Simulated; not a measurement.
Input (B3LYP-D3(BJ)/def2-TZVP):

Input:
```yaml
crystal:
  periodic: [false, false, false]
  atoms:
    - {symbol: Ti, position_ang: [-0.13084465, -0.41025779, -0.15594457]}
    - {symbol: F, position_ang: [1.53674232, -0.20022048, -0.18110981]}
    - {symbol: F, position_ang: [-0.62664838, -0.24889216, 1.44224805]}
    - {symbol: F, position_ang: [-0.80522805, 0.86357178, -1.01980128]}
basis:
  gaussian:
    orbitals: def2-TZVP
hamiltonian:
  xc: b3lyp
  dispersion: d3bj
total_charge: 1
relax: {f_tol: 0.002, max_steps: 150}
```

Output:

```
Functional definition: B3LYP
integrals: 0.05 GiB planned
931 factors; their error is unknown
mean field: 0.49 GiB planned
mean field evaluation 1: about -31243.8099 eV, gradient 1.2e2 eV
mean field evaluation 2: about -30642.9995 eV, gradient 6.3e2 eV
mean field evaluation 4: about -31265.0228 eV, gradient 2.6e1 eV
mean field evaluation 8: about -31266.0313 eV, gradient 7.7e-2 eV
mean field evaluation 16: about -31266.1532 eV, gradient 2.2e-5 eV
mean field -31266.15322487 eV, -1149.0099380543 hartree, gradient 2.2e-5 eV, S^2 0.000000; 0 other end points of the search recorded, 0 dependent functions left out
the calculation of the forces begins
reference -31266.15341578 eV, -1149.0099450701 hartree; 24, 24 occupied and 114, 114 virtual orbitals, 931 factors
relax step   1: F+E_penalty+E_count = -31266.24083770 eV  Δ(F+E_penalty+E_count) = +0.000e0 eV  max|allowed force component| = 7.267e-1 eV/Å  Δτ_max = 0.0000 Å  (30 SCF iters, accepted)
these checks for a lower state are left out or cut short: starts, cluster_reference, orbital_swaps, neighbouring_geometries, increment
integrals: 0.05 GiB planned
931 factors; their error is unknown
mean field: 0.49 GiB planned
mean field -31266.19115851 eV, -1149.0113320897 hartree, gradient 1.4e-5 eV, S^2 0.000000; 0 other end points of the search recorded, 0 dependent functions left out
the calculation of the forces begins
reference -31266.19135035 eV, -1149.0113391399 hartree; 24, 24 occupied and 114, 114 virtual orbitals, 931 factors
relax step   2: F+E_penalty+E_count = -31266.27827138 eV  Δ(F+E_penalty+E_count) = -3.743e-2 eV  max|allowed force component| = 2.468e-1 eV/Å  Δτ_max = 0.0296 Å  (34 SCF iters, accepted)
these checks for a lower state are left out or cut short: starts, cluster_reference, orbital_swaps, neighbouring_geometries, increment
integrals: 0.05 GiB planned
931 factors; their error is unknown
mean field: 0.49 GiB planned
mean field evaluation 32: about -31266.2052 eV, gradient 4.8e-6 eV
mean field -31266.20517578 eV, -1149.0118472150 hartree, gradient 4.8e-6 eV, S^2 0.000000; 0 other end points of the search recorded, 0 dependent functions left out
the calculation of the forces begins
reference -31266.20536440 eV, -1149.0118541464 hartree; 24, 24 occupied and 114, 114 virtual orbitals, 931 factors
relax step   3: F+E_penalty+E_count = -31266.29155986 eV  Δ(F+E_penalty+E_count) = -1.329e-2 eV  max|allowed force component| = 4.760e-1 eV/Å  Δτ_max = 0.0992 Å  (39 SCF iters, accepted)
these checks for a lower state are left out or cut short: starts, cluster_reference, orbital_swaps, neighbouring_geometries, increment
integrals: 0.05 GiB planned
931 factors; their error is unknown
mean field: 0.49 GiB planned
mean field -31266.21356059 eV, -1149.0121553508 hartree, gradient 2.4e-5 eV, S^2 0.000000; 0 other end points of the search recorded, 0 dependent functions left out
the calculation of the forces begins
reference -31266.21375150 eV, -1149.0121623667 hartree; 24, 24 occupied and 114, 114 virtual orbitals, 931 factors
relax step   4: F+E_penalty+E_count = -31266.29985488 eV  Δ(F+E_penalty+E_count) = -8.295e-3 eV  max|allowed force component| = 4.784e-3 eV/Å  Δτ_max = 0.0192 Å  (32 SCF iters, accepted)
these checks for a lower state are left out or cut short: starts, cluster_reference, orbital_swaps, neighbouring_geometries, increment
integrals: 0.05 GiB planned
931 factors; their error is unknown
mean field: 0.49 GiB planned
mean field -31266.21356256 eV, -1149.0121554235 hartree, gradient 7.6e-6 eV, S^2 0.000000; 0 other end points of the search recorded, 0 dependent functions left out
the calculation of the forces begins
reference -31266.21375345 eV, -1149.0121624384 hartree; 24, 24 occupied and 114, 114 virtual orbitals, 931 factors
relax step   5: F+E_penalty+E_count = -31266.29985606 eV  Δ(F+E_penalty+E_count) = -1.182e-6 eV  max|allowed force component| = 8.331e-5 eV/Å  Δτ_max = 0.0004 Å  (26 SCF iters, accepted)
integrals: 0.05 GiB planned
931 factors; their error is unknown
mean field: 0.49 GiB planned
mean field evaluation 64: about -31266.2136 eV, gradient 9.0e-5 eV
mean field -31266.21356256 eV, -1149.0121554235 hartree, gradient 7.7e-6 eV, S^2 0.000000; 1 other end points of the search recorded, 0 dependent functions left out
the calculation of the forces begins
reference -31266.21375345 eV, -1149.0121624384 hartree; 24, 24 occupied and 114, 114 virtual orbitals, 931 factors
Total energy: -31266.30004695 eV, -1149.0153336659 hartree
Atom 0 at    -0.100868    -0.313223    -0.113825 Å, force    -0.000083     0.000023    -0.000033 eV/Å
Atom 1 at     1.594388    -0.247903    -0.207124 Å, force    -0.000005     0.000002     0.000052 eV/Å
Atom 2 at    -0.666677    -0.298024     1.488201 Å, force     0.000077    -0.000044     0.000059 eV/Å
Atom 3 at    -0.852821     0.863352    -1.081860 Å, force     0.000011     0.000018    -0.000079 eV/Å
Dipole moment:    -0.201674    -0.671555    -0.288849 e Å
```
